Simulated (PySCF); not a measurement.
**Ionisation energy of Db(64+) by level of theory**

Db(64+) [Kr] 4d5 (6S) → Db(65+) [Kr] 4d4 (5D), as a difference of total energies. All numbers are calculated (PySCF 2.14, the spin-free X2C one-electron Hamiltonian (Gaussian nucleus), in an even-tempered Gaussian basis (18 s from 10 bohr⁻², ratio 2.5; 14 p from 14 bohr⁻², ratio 2.5; 8 d from 14 bohr⁻², ratio 2.5; 4 f from 59 bohr⁻², ratio 2.7; 3 g from 89 bohr⁻², ratio 2.7)). Correlated levels: outer shells: [Ar] 3d10 frozen; virtual orbitals above 40 to 60 times the deepest correlated orbital energy dropped. The calculations carry no spin-orbit coupling.

```tsv
method	ionisation energy (eV)
UHF	4475.7
LDA	4474.6
PBE	4474.8
PBE0	4475.5
r2SCAN	4476.5
MP2 (outer shells)	4475.6
SCS-MP2 (outer shells)	4475.4
```

Spin-orbit coupling is strong in these open shells (close to jj coupling). The scalar numbers leave it out and a first-order estimate fails, so it can dominate the gap to the real levels.

Breit and QED terms and the two-electron picture change are absent.

For comparison: 4411 ± 24 eV (theoretical estimate listed by NIST; NIST Atomic Spectra Database, ionization energies).
